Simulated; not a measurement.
`BB[SiH2]C` + `CC=O` → `BBC(C)=O` + `C[SiH3]` at 400 K and 1 bar (formal exchange of groups at a B–Si bond).

Gas-phase electronic energies from the program, PBE0-D4/def2-TZVP geometries. CBS: MP2 limit from def2 TZ/QZ plus the TZ coupled-cluster correction, frozen cores. This one scheme is used for every species. One conformer a species, not always the lowest.

```
    species  CCSD(T)/CBS energy (Eh)  H − E (kJ/mol)  S (J/(mol·K))
`BB[SiH2]C`               -381.47767           258.7          390.8
     `CC=O`               -153.66816           164.7          279.9
 `BBC(C)=O`               -204.41066           237.5          372.5
  `C[SiH3]`               -330.73916           180.9          277.1
```

H − E and S are ideal-gas, rigid-rotor, harmonic terms from PBE0-D4/def2-TZVP, for one conformer and one mirror image of each species. 1 Eh = 2625.50 kJ/mol, R = 8.31446 J/(mol·K).

**Question.** By hand: ΔE, ΔH, ΔS and ΔG.

**Answer.** ΔE = (-204.41066) + (-330.73916) − (-381.47767) − (-153.66816) = -0.00399 Eh = -10.5 kJ/mol. Δ(H − E) = 237.5 + 180.9 − 258.7 − 164.7 = -5.0, so ΔH = -15.5 kJ/mol. ΔS = 372.5 + 277.1 − 390.8 − 279.9 = -21.1 J/(mol·K). ΔG = -15.5 − 400 × (-21.1)/1000 = -7.1 kJ/mol.

**Question.** By hand: the equilibrium constant, and the temperature at which ΔG would vanish if ΔH and ΔS stayed fixed.

**Answer.** log₁₀ K = −ΔG/(RT ln 10) = 0.9. ΔG = 0 at ΔH/ΔS = 735 K.

TΔS isn't small against ΔH here. A doubt of 5 kJ/mol in ΔE shifts log₁₀ K by 0.7 here. Other conformers and mirror images would add mixing entropy, several J/(mol·K) or more a flexible species. Modes under 60 cm⁻¹, often nearly free rotors, make the harmonic entropy too high. These are equilibria of isolated gas molecules and say nothing of rates. Largest T1 diagnostic: 0.019 (customary marks: 0.02 for closed shells, 0.045 for open ones).

Wall-clock times of runs on species here (7 to 12 atoms): PBE0-D4/def2-TZVP relaxation (4 runs), 2.9 s to 1.8 min each; PBE0-D4/def2-TZVP vibrational analysis (4 runs), 18 s to 3.7 min each. They ran on 2 to 4 threads of Arm Neoverse V1 or Arm Neoverse V2. The hosts were shared, so the times are rough. The program was a development build.
